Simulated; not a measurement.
Correlation energies from several functionals, in hartree. Species: Zn [Ar] 3d10 4s2; Mc [Rn] 5f14 6d10 7s2 7p3; Cl2+ [Ne] 3s2 3p3; Mo [Kr] 4d5 5s1. All-electron calculation, non-relativistic Kohn-Sham, PBE, spin-polarised, spherical densities, point nucleus. Program: a radial shooting solver on a logarithmic mesh with Libxc functionals. Every spin shell is full or empty, so the densities are truly spherical. Functionals are evaluated on that one density, not self-consistently.

functional       Zn       Mc      Cl2+       Mo
PW92        -2.6529  -12.518   -1.1953  -3.8153
PZ          -2.6488  -12.535   -1.1892  -3.8080
Chachiyo    -2.6119  -12.395   -1.1713  -3.7593
PBEsol      -1.6077  -8.4608  -0.65103  -2.3691
LYP         -1.4303  -6.3906  -0.60591  -2.0000
P86         -1.5954  -8.5161  -0.63123  -2.3625
PW91        -1.5212  -8.1368  -0.61245  -2.2553
AM05        -2.4416  -11.885   -1.0837  -3.5428
SCAN        -1.4250  -7.6690  -0.55292  -2.0866
B95         -1.6757  -9.5406  -0.65499  -2.5043
Tao-Mo      -1.3362  -7.4853  -0.50802  -1.9983

Time and hardware: 4 timed runs behind this took 0.11 to 0.33 s of wall time each, on one thread (processor not recorded).
